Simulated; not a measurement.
The numbers below are computed, except where a source is named.
Problem. Coulomb parameter of the 5d shell of the rhenium ion Re2+ in the model configuration [Xe] 4f14 5d4 6s1, as a second difference U = [E(n + 1) + E(n - 1) - 2 E(n)] / (1)^2 with all orbitals relaxed. "Bare": the charge of the atom changes with n. "Screened": the 6s shell takes up the change at fixed total charge, which measures U(5d,5d) + U(6s,6s) - 2 U(5d,6s). Level of theory: scalar-relativistic Kohn-Sham, r2SCAN, spin-unpolarised, spherical densities, finite nucleus; meta-GGA in the generalised Kohn-Sham scheme; Fermi nuclear charge, rms radius 5.3698 fm (a radial shooting solver on a logarithmic mesh with Libxc functionals). Estimate both.

Solution. U(bare) = 11.333 eV, U(screened by 6s) = 0.716 eV, against the Slater integral F0(5d,5d) = 14.305 eV with frozen orbitals.

Time and hardware: 5 timed runs behind this needed 0.11 to 0.13 s of wall time each (median 0.13 s), on one thread (processor not recorded).
